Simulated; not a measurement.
`NB(N)S` + `CO[Si](F)(Cl)Cl` → `NB(S)Cl` + `CO[Si](N)(F)Cl`  (redistribution)

Calculated with an electronic-structure code (gas phase, PBE0-D4/def2-TZVP geometries, no zero-point term in ΔE). CCSD(T)/CBS adds triple-zeta CCSD(T) − MP2 to the extrapolated MP2 energy (def2 sets, frozen cores). This one scheme is used for every species. Functionals use def2-TZVPP. HSE06 is defined as in plane-wave codes. One conformer a species, not always the lowest.

```json
{"level": "PBE-D4", "ΔE (kJ/mol)": "21.8"}
{"level": "HSE06-D4", "ΔE (kJ/mol)": "22.1"}
{"level": "BHLYP-D4", "ΔE (kJ/mol)": "21.8"}
{"level": "CAM-B3LYP-D4", "ΔE (kJ/mol)": "21.4"}
{"level": "r2SCAN", "ΔE (kJ/mol)": "21.1"}
{"level": "CCSD/def2-SVP", "ΔE (kJ/mol)": "17.1"}
{"level": "CCSD/def2-TZVPP", "ΔE (kJ/mol)": "19.3"}
{"level": "MP2/def2-QZVPP", "ΔE (kJ/mol)": "20.7"}
```

Question: What does CCSD(T)/CBS give? (Best estimate.)

Answer: Computed: +20.9 kJ/mol. The listed levels differ from it by 0.9, 1.2, 0.9, 0.5, 0.2, -3.8, -1.6, -0.2 kJ/mol.

Largest T1 diagnostic among the species: 0.011.

At CCSD(T), def2-SVP lies −4.1 kJ/mol from the extrapolated value and def2-TZVPP −2.1 kJ/mol. Leaving LDA and LC-ωPBE aside and taking each functional with its dispersion term where it has one, the values, not all of them listed here, spread over 1.7 kJ/mol, from B97M-V to HSE06-D4.

CCSD(T)/CBS has its own doubt, a few kJ/mol and more with outer-core shells, so smaller differences from it don't rank the levels.

Wall times of runs on species here (7 to 11 atoms): PBE-D4/def2-TZVPP single point (4 runs), 1.5 to 3 s each; HSE06-D4/def2-TZVPP single point (2 runs), 2.5 to 3.4 s each; MP2/def2-QZVPP single point (3 runs), 14 to 24 s each; PBE0-D4/def2-TZVP vibrational analysis (4 runs), 61 s to 2.9 min each. They ran on 2 to 4 threads of Arm Neoverse V2 (where recorded). Some hosts were shared with other jobs. The program was a development build.
